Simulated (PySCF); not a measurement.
This PySCF input asks for the NMR shieldings of `C[O][GeH2][SiH2][SiH3]`, CH10GeOSi2; the geometry comes from PBE0-D3(BJ)/def2-SVP.

```python
import basis_set_exchange as bse
import numpy as np
from pyscf import gto, dft
from pyscf.prop import nmr

atoms = """
C     2.429619    0.512377    0.778229
O     2.420655    0.322588   -0.604185
Ge    1.246444   -0.806754   -1.341918
Si   -1.000519   -0.037916   -1.016607
Si   -1.504953    0.346267    1.242865
H     2.541539   -0.434733    1.343284
H     3.283491    1.157844    1.040040
H     1.512973    1.014422    1.148102
H     1.439884   -2.196554   -0.686784
H     1.650467   -0.842091   -2.824108
H    -1.229164    1.211899   -1.807205
H    -1.917733   -1.100023   -1.543508
H    -0.896062    1.634656    1.694274
H    -2.984740    0.415150    1.447276
H    -0.954175   -0.763649    2.081121
"""
names = dict.fromkeys(["C", "O", "Ge", "Si", "H"], "pcSseg-2")
basis = {el: gto.basis.parse(bse.get_basis(n, elements=[el], fmt="nwchem")) for el, n in names.items()}
mol = gto.M(atom=atoms, basis=basis, charge=0, verbose=0)
mf = dft.RKS(mol, xc="HYB_GGA_XC_B97_2")
mf.grids.level = 2
mf.grids.alignment = dft.numint.BLKSIZE   # the property module wants whole blocks of grid points
mf.conv_tol = 1e-9
mf.kernel()

calc = nmr.RKS(mf)   # GIAO
C = mf.mo_coeff
Co = C[:, mf.mo_occ > 0]
resp = mf.gen_response(singlet=True, hermi=2)
def vind(x):   # induced exchange potential for any number of trial vectors
    d = np.einsum("pi,xij,qj->xpq", C, 2 * x.reshape(-1, C.shape[1], Co.shape[1]), Co, optimize=True)
    return np.einsum("xpq,pi,qj->xij", resp(d - d.transpose(0, 2, 1)), C, Co, optimize=True).ravel()
mo1, _ = nmr.rhf.solve_mo1(calc, with_cphf=vind)
sigma = calc.kernel(mo1)
for i, s in enumerate(sigma):   # ppm
    w = np.linalg.eigvalsh((s + s.T) / 2)
    print("%2d %-2s iso %8.1f  s11 %8.1f  s22 %8.1f  s33 %8.1f" % (i, mol.atom_pure_symbol(i), w.mean(), *w))
```

**Question.** Give the expected output.

**Answer.** 
```
 0 C  iso    124.6  s11     96.5  s22     97.5  s33    179.8
 1 O  iso    334.4  s11    287.4  s22    345.3  s33    370.6
 2 Ge iso   1367.6  s11   1181.0  s22   1295.4  s33   1626.3
 3 Si iso    460.1  s11    452.6  s22    461.0  s33    466.6
 4 Si iso    448.6  s11    440.1  s22    449.9  s33    455.8
 5 H  iso     28.0  s11     24.7  s22     25.3  s33     34.1
 6 H  iso     27.6  s11     23.3  s22     25.2  s33     34.2
 7 H  iso     27.9  s11     22.7  s22     27.7  s33     33.2
 8 H  iso     26.2  s11     20.5  s22     22.0  s33     35.9
 9 H  iso     26.0  s11     19.6  s22     21.8  s33     36.6
10 H  iso     27.8  s11     24.5  s22     25.5  s33     33.5
11 H  iso     28.0  s11     24.6  s22     25.6  s33     33.7
12 H  iso     27.6  s11     24.4  s22     26.4  s33     32.1
13 H  iso     27.5  s11     24.0  s22     25.1  s33     33.3
14 H  iso     27.6  s11     24.3  s22     26.7  s33     31.9
```

These numbers come from an equivalent density-fitted implementation of the same equations, which agrees with the script to about 0.01 ppm for H and up to a few tenths of a ppm for heavy atoms, so last digits may differ.

**Question.** Turn these shieldings into chemical shifts. Scale: ¹³C (σref 183.46), ²⁹Si (σref 347.59), ¹H (σref 31.36) vs TMS; H2O for ¹⁷O (σref 326.24); ⁷³Ge (σref 1328.56) against GeMe4 (reference shieldings calculated alike).

**Answer.** Averaging equivalent atoms: C 0: 58.9; O 1: -8.2; Ge 2: -39; Si 4: -101.0; Si 3: -112.5; H 8/9: 5.29; H 12/13/14: 3.78; H 5/6/7: 3.54; H 10/11: 3.45 ppm. Experimental scales use liquid or dissolved standards, which lie at an offset from isolated H2O (liquid H2O: subtract about 36 ppm).

Relativistic effects, spin–orbit coupling among them, are left out; they matter for Ge and for the light atoms bonded to it.

Size and cost of the density-fitted run: 361 basis functions, 2.3 min wall time on 1 thread of an Arm Neoverse N1, shared host; peak memory 1.7 GiB.
